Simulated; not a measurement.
Values are calculated unless marked as measured or tabulated.
The tennessine ion Ts2+, configuration [Rn] 5f14 6d10 7s2 7p(up 2, down 1) (spins set by hand, not the high-spin state).

Code: a radial shooting solver on a logarithmic mesh with Libxc functionals. Model: scalar-relativistic Kohn-Sham, LDA (Slater exchange, Perdew-Wang correlation), spin-polarised, spherical densities, finite nucleus; Fermi nuclear charge, rms radius 6.13 fm (estimated from 0.836 A^(1/3) + 0.57 fm).

Energy parts (Ry):
part                        energy
total                 -105724.7570
kinetic                146036.5317
electron-nucleus      -287102.8314
Hartree                 36777.6295
exchange-correlation    -1436.0869

Orbitals (lengths in bohr, moments of r in powers of bohr; r(max) is where P^2 peaks):
1s up: occ. 1; eigenvalue (Ry) -15959.13; r(max) 0.004623; <1/r> 211.5
1s down: occ. 1; eigenvalue (Ry) -15959.13; r(max) 0.004623; <1/r> 211.5
2s up: occ. 1; eigenvalue (Ry) -3326.377; r(max) 0.03129; <1/r> 49.85
2s down: occ. 1; eigenvalue (Ry) -3326.377; r(max) 0.03129; <1/r> 49.85
2p up: occ. 3; eigenvalue (Ry) -2413.251; r(max) 0.02997; <1/r> 33.37
2p down: occ. 3; eigenvalue (Ry) -2413.250; r(max) 0.02997; <1/r> 33.37
3s up: occ. 1; eigenvalue (Ry) -903.0364; r(max) 0.09156; <1/r> 17.49
3s down: occ. 1; eigenvalue (Ry) -903.0357; r(max) 0.09156; <1/r> 17.49
3p up: occ. 3; eigenvalue (Ry) -661.0352; r(max) 0.1018; <1/r> 13.09
3p down: occ. 3; eigenvalue (Ry) -661.0345; r(max) 0.1018; <1/r> 13.09
3d up: occ. 5; eigenvalue (Ry) -527.7195; r(max) 0.08482; <1/r> 11.66
3d down: occ. 5; eigenvalue (Ry) -527.7189; r(max) 0.08482; <1/r> 11.66
4s up: occ. 1; eigenvalue (Ry) -265.5383; r(max) 0.2034; <1/r> 7.608
4s down: occ. 1; eigenvalue (Ry) -265.5375; r(max) 0.2034; <1/r> 7.608
4p up: occ. 3; eigenvalue (Ry) -187.3988; r(max) 0.2320; <1/r> 5.982
4p down: occ. 3; eigenvalue (Ry) -187.3980; r(max) 0.2320; <1/r> 5.982
4d up: occ. 5; eigenvalue (Ry) -136.8286; r(max) 0.2352; <1/r> 5.320
4d down: occ. 5; eigenvalue (Ry) -136.8277; r(max) 0.2352; <1/r> 5.320
4f up: occ. 7; eigenvalue (Ry) -91.65268; r(max) 0.1972; <1/r> 4.944
4f down: occ. 7; eigenvalue (Ry) -91.65184; r(max) 0.1972; <1/r> 4.944
5s up: occ. 1; eigenvalue (Ry) -73.71385; r(max) 0.4029; <1/r> 3.627
5s down: occ. 1; eigenvalue (Ry) -73.71241; r(max) 0.4029; <1/r> 3.627
5p up: occ. 3; eigenvalue (Ry) -47.30613; r(max) 0.4683; <1/r> 2.894
5p down: occ. 3; eigenvalue (Ry) -47.30462; r(max) 0.4683; <1/r> 2.894
5d up: occ. 5; eigenvalue (Ry) -28.53385; r(max) 0.5137; <1/r> 2.478
5d down: occ. 5; eigenvalue (Ry) -28.53203; r(max) 0.5137; <1/r> 2.478
5f up: occ. 7; eigenvalue (Ry) -11.61826; r(max) 0.5557; <1/r> 2.067
5f down: occ. 7; eigenvalue (Ry) -11.61592; r(max) 0.5557; <1/r> 2.068
6s up: occ. 1; eigenvalue (Ry) -16.48947; r(max) 0.7828; <1/r> 1.696
6s down: occ. 1; eigenvalue (Ry) -16.48588; r(max) 0.7828; <1/r> 1.696
6p up: occ. 3; eigenvalue (Ry) -8.90194; r(max) 0.9532; <1/r> 1.300
6p down: occ. 3; eigenvalue (Ry) -8.89757; r(max) 0.9532; <1/r> 1.300
6d up: occ. 5; eigenvalue (Ry) -3.60253; r(max) 1.179; <1/r> 0.9659
6d down: occ. 5; eigenvalue (Ry) -3.59083; r(max) 1.178; <1/r> 0.9682
7s up: occ. 1; eigenvalue (Ry) -3.09236; r(max) 1.666; <1/r> 0.7054
7s down: occ. 1; eigenvalue (Ry) -3.06239; r(max) 1.661; <1/r> 0.7084
7p up: occ. 2; eigenvalue (Ry) -1.61301; r(max) 2.262; <1/r> 0.4925
7p down: occ. 1; eigenvalue (Ry) -1.57083; r(max) 2.256; <1/r> 0.4923

The highest occupied level is 7p down at -21.372 eV. The spin density at the nucleus is -61.98 e/bohr^3 (1s -2.86, 2s 1.16, 3s 0.61, 4s 0.02, 5s 0.06, 6s -1.29, 7s -59.70). Summed over all electrons, <r^2> = 72.08 bohr^2, which gives a Langevin (diamagnetic) susceptibility term of -57.1 x 10^-6 cm^3/mol. The density falls to 0.001 e/bohr^3 at r = 4.20 bohr.

Run on one thread of a shared host, so times are rough (Arm Neoverse V2): 0.37 s of CPU time, 0.37 s wall, 14 iterations on 2338 mesh points.
